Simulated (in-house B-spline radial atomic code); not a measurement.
Successive ionisation energies of copernicium; each step leads to the configuration of the next row (after the last: [Kr] 4d3/2(4) 4d5/2(3)). Dirac energy differences include first-order Breit, QED and recoil terms. NIST's values go from ground level to ground level; the uncertainty of those that are theory runs from under 0.1 % in few-electron ions to several per cent in heavy many-electron ones. Computed with a radial B-spline atomic code at the basis-set limit: Dirac-Hartree-Fock, jj configuration that fills j = l - 1/2 first, finite nuclei.

For ions that NIST doesn't list, the configuration is carried over from the isoelectronic series.

A number in brackets counts the electrons of a j subshell.

| ion | configuration | ionisation energy (eV) | highest orbital | largest mean radius (bohr) |
| --- | --- | --- | --- | --- |
| Cn63+ | [Kr] 4d10 4f5/2(3) | 4151.1 | 4f5/2 | 0.24996 |
| Cn64+ | [Kr] 4d10 4f5/2(2) | 4254.1 | 4f5/2 | 0.24894 |
| Cn65+ | [Kr] 4d10 4f5/2(1) | 4358.1 | 4f5/2 | 0.24792 |
| Cn66+ | [Kr] 4d10 | ? | ? | ? |
| Cn67+ | [Kr] 4d3/2(4) 4d5/2(5) | ? | ? | ? |
| Cn68+ | [Kr] 4d3/2(4) 4d5/2(4) | 5037.9 | 4d5/2 | 0.24531 |

Q: Fill in the row of Cn66+.

A: ionisation energy (eV): 4848.8; highest orbital: 4d5/2; largest mean radius (bohr): 0.2469.

Q: Fill in the row of Cn67+.

A: ionisation energy (eV): 4943.1; highest orbital: 4d5/2; largest mean radius (bohr): 0.2461.

Time and hardware: 7 timed runs behind this took 0.37 to 1.5 s of wall time each (median 0.66 s), on one thread (processor not recorded).
